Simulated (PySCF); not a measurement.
PySCF input for In(F)(Cl)2(OH2) (Cl₂FH₂InO), SMILES O.[F][In]([Cl])[Cl] (of its parts, which are bonded in the computed structure), neutral, multiplicity 1, PBE-D3(BJ)/def2-SVP. Geometry: PBE-D3(BJ)/def2-SVP. The structure was generated by enumeration; whether it is a known compound was not checked. The def2 effective core potentials stand for the cores of In; spin–orbit coupling is left out.

```python
import numpy as np
from pyscf import gto, scf, dft, df
from pyscf.hessian import thermo

mol = gto.M(
    atom='''
    In    0.11963338    0.03071383   -0.05762760
    F     0.80655287    1.81805837   -0.70031978
    Cl    1.40960946   -1.12325383    1.51613610
    Cl   -1.47869883   -0.96118427   -1.47031763
    O    -1.16467927    1.69228357    0.93172663
    H    -2.04588205    1.73197563    0.50668546
    H    -0.58317593    2.29770038    0.38721788
    ''',
    basis='def2-SVP',
    ecp={'In': 'def2-svp'},
    charge=0,
    spin=0,
    max_memory=1600,
    verbose=3,
)
mf = dft.RKS(mol, xc='pbe').density_fit(auxbasis='def2-universal-jkfit')
mf.disp = 'd3bj'
mf.grids.level = 3
mf.conv_tol = 1e-11
mf.max_cycle = 100
mf.kernel()

# [left out here: the lines that compute and print the analytic Hessian (its translational invariance restored by hand, since the grid's response is missing), thermochemistry and intensities]
```

Output:

```
converged SCF energy = -1285.97756151091

WARN: DFTD3 does not support analytical Hessian, using finite difference


WARN: Mole.unit (angstrom) is changed to Bohr

Mode                                 0                   1                   2
Irrep
Freq [cm^-1]                       69.1425             82.1400             87.9223
Reduced mass [au]                   6.3679             33.6421             12.9461
Force const [Dyne/A]                0.0179              0.1337              0.0590
Char temp [K]                      99.4807            118.1812            126.5006
Normal mode                   x     y     z       x     y     z       x     y     z
       0  In                 0.02  0.00  0.01   -0.01 -0.04  0.00    0.04  0.00 -0.03
       1   F                 0.02 -0.00  0.02    0.00 -0.04  0.00   -0.04  0.03 -0.03
       2  Cl                 0.02 -0.03 -0.01    0.05  0.08  0.04   -0.07  0.01  0.05
       3  Cl                -0.04  0.04  0.04   -0.04  0.08 -0.05   -0.03  0.01  0.04
       4   O                -0.13 -0.03 -0.13    0.01 -0.04  0.01   -0.01 -0.09  0.07
       5   H                -0.08 -0.14 -0.24    0.01 -0.03 -0.00   -0.03 -0.14  0.11
       6   H                -0.13 -0.01 -0.09    0.02 -0.04  0.01   -0.09 -0.02  0.08
Mode                                 3                   4                   5
Irrep
Freq [cm^-1]                      111.0374            199.5617            294.7947
Reduced mass [au]                  16.7636              8.0727              8.0606
Force const [Dyne/A]                0.1218              0.1894              0.4127
Char temp [K]                     159.7581            287.1249            424.1439
Normal mode                   x     y     z       x     y     z       x     y     z
       0  In                -0.01  0.00 -0.03    0.01 -0.03 -0.01   -0.02  0.01  0.02
       1   F                 0.12  0.01  0.14   -0.11  0.10  0.08    0.01  0.04 -0.01
       2  Cl                 0.00  0.04 -0.00   -0.00 -0.01  0.02   -0.01  0.01 -0.01
       3  Cl                -0.03 -0.05  0.03   -0.02  0.00  0.01    0.00  0.00  0.00
       4   O                -0.01 -0.02  0.00    0.06  0.07 -0.07    0.13 -0.16 -0.09
       5   H                 0.02  0.07 -0.04    0.08  0.12 -0.09    0.09 -0.17 -0.01
       6   H                 0.05  0.01  0.10    0.16 -0.06 -0.14    0.09 -0.12 -0.11
Mode                                 6                   7                   8
Irrep
Freq [cm^-1]                      338.6690            385.5861            395.3505
Reduced mass [au]                  29.2280             33.2801              1.0838
Force const [Dyne/A]                1.9751              2.9153              0.0998
Char temp [K]                     487.2693            554.7725            568.8213
Normal mode                   x     y     z       x     y     z       x     y     z
       0  In                 0.00  0.03  0.00    0.04 -0.01  0.04   -0.00 -0.00 -0.01
       1   F                 0.01  0.03 -0.01   -0.00 -0.01  0.01    0.01 -0.01  0.03
       2  Cl                 0.06 -0.05  0.07   -0.06  0.05 -0.07    0.00  0.00  0.00
       3  Cl                -0.08 -0.05 -0.07   -0.06 -0.04 -0.05    0.01  0.01  0.01
       4   O                 0.01 -0.00 -0.00   -0.00  0.02  0.01    0.02  0.03 -0.03
       5   H                -0.02 -0.03  0.06   -0.01 -0.06  0.03   -0.32 -0.12  0.68
       6   H                -0.04  0.03 -0.02   -0.04  0.00 -0.05   -0.38  0.04 -0.44
Mode                                 9                  10                  11
Irrep
Freq [cm^-1]                      542.3489            566.7519            841.4932
Reduced mass [au]                  14.9598              1.1649              1.0976
Force const [Dyne/A]                2.5926              0.2205              0.4579
Char temp [K]                     780.3194            815.4298           1210.7213
Normal mode                   x     y     z       x     y     z       x     y     z
       0  In                -0.01 -0.03  0.01   -0.01  0.00 -0.01   -0.00 -0.01  0.00
       1   F                 0.09  0.17 -0.08   -0.00 -0.02  0.03   -0.01  0.02  0.00
       2  Cl                -0.00  0.00 -0.00    0.00 -0.00  0.00   -0.00  0.00 -0.00
       3  Cl                 0.00  0.00  0.00    0.01 -0.00 -0.00    0.00  0.00 -0.00
       4   O                -0.03  0.02  0.03    0.03  0.06  0.05    0.04  0.01 -0.05
       5   H                -0.03 -0.11  0.01    0.17 -0.80 -0.34    0.00 -0.16  0.03
       6   H                -0.05 -0.03 -0.06   -0.13 -0.03 -0.24   -0.30  0.73  0.51
Mode                                12                  13                  14
Irrep
Freq [cm^-1]                     1564.6371           3321.9004           3699.3768
Reduced mass [au]                   1.0723              1.0607              1.0681
Force const [Dyne/A]                1.5467              6.8966              8.6124
Char temp [K]                    2251.1645           4779.4751           5322.5796
Normal mode                   x     y     z       x     y     z       x     y     z
       0  In                 0.00  0.00 -0.00   -0.00  0.00  0.00    0.00 -0.00  0.00
       1   F                -0.00 -0.00 -0.00   -0.00  0.00  0.00   -0.00  0.00  0.00
       2  Cl                -0.00 -0.00  0.00    0.00  0.00 -0.00   -0.00  0.00 -0.00
       3  Cl                -0.00  0.00 -0.00    0.00 -0.00 -0.00    0.00  0.00  0.00
       4   O                -0.03  0.04 -0.04    0.03  0.04 -0.03    0.06  0.00  0.02
       5   H                -0.21 -0.44  0.38    0.12  0.01  0.04   -0.87  0.03 -0.40
       6   H                 0.59 -0.17  0.41   -0.54 -0.63  0.49   -0.04 -0.07  0.07
temperature 298.1500 [K]
pressure 101325.00 [Pa]
Rotational constants [GHz] 1.98386 1.35827 1.00584
Symmetry number 1
Zero-point energy (ZPE) 0.02848 [Eh]   74770.866 [J/mol]
                           tot       elec      trans        rot        vib
Entropy [J/mol/K]       394.533      0.000    176.167    122.017     96.349
Cv [J/mol/K]            103.751      0.000     12.472     12.472     78.808
Cp [J/mol/K]            112.066      0.000     20.786     12.472     78.808
Internal energy [J/mol]                      3718.434   3718.434  89161.231
Internal energy [Eh]   -1285.94077  -1285.97756
Enthalpy [J/mol]                             6197.391   3718.434  89161.231
Enthalpy [Eh]          -1285.93983
Gibbs free energy [J/mol]                  -46326.908 -32660.971  60434.925
Gibbs free energy [Eh] -1285.98463
mode   freq/cm-1   IR/(km/mol)
   1       69.14         3.709
   2       82.14         7.757
   3       87.92         2.416
   4      111.04        13.954
   5      199.56        65.482
   6      294.79         9.188
   7      338.67        14.167
   8      385.59        46.709
   9      395.35        81.142
  10      542.35        73.380
  11      566.75       150.327
  12      841.49       186.658
  13     1564.64        55.431
  14     3321.90       168.391
  15     3699.38        98.113
max |gradient| / (hartree/bohr): 0.0001244430001706491
APT charges: [ 1.612  -0.6553 -0.4826 -0.5089 -0.6225  0.289   0.3683]
```

The calculation finished and met its thresholds.
